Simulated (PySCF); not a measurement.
Geometry:
```tsv
atom	x (Å)	y (Å)	z (Å)
W1	0.011	0.023	0.012
O2	-0.027	-0.062	1.752
O3	1.665	0.175	-0.515
O4	-0.885	1.423	-0.511
F5	-0.764	-1.559	-0.737
```

Total charge -1.

Geometry: PBE0-D3(BJ)/def2-SVP; GIAO absolute shieldings from PySCF 2.14.0 with density-fitted response routines, gas phase, scalar relativity only through the core potential, averaged over equivalent atoms.

At PBE0/pcSseg-1 (def2-TZVP on W) (108 basis functions, 4.6 s wall time on 1 thread of an x86-64 server CPU, shared host):
```csv
atoms,σ (ppm)
O2/O3/O4,-349.7
F5,279.9
```

Q: Predict the values at KT2/pcSseg-1 (def2-TZVP on W) on the same geometry.

A: 
```csv
atoms,σ at KT2/pcSseg-1 (def2-TZVP on W),change
O2/O3/O4,-310.8,+38.9
F5,257.4,-22.5
```

The largest change is at O2/O3/O4 (oxygen bonded to W). Cost: 108 basis functions, 7.6 s wall time on 1 thread of an x86-64 server CPU, shared host.

W is described by an effective core potential, so it has no shielding of its own here; spin–orbit effects on the atoms bonded to it, which can be large, are absent, and the values of these neighbours are rough.
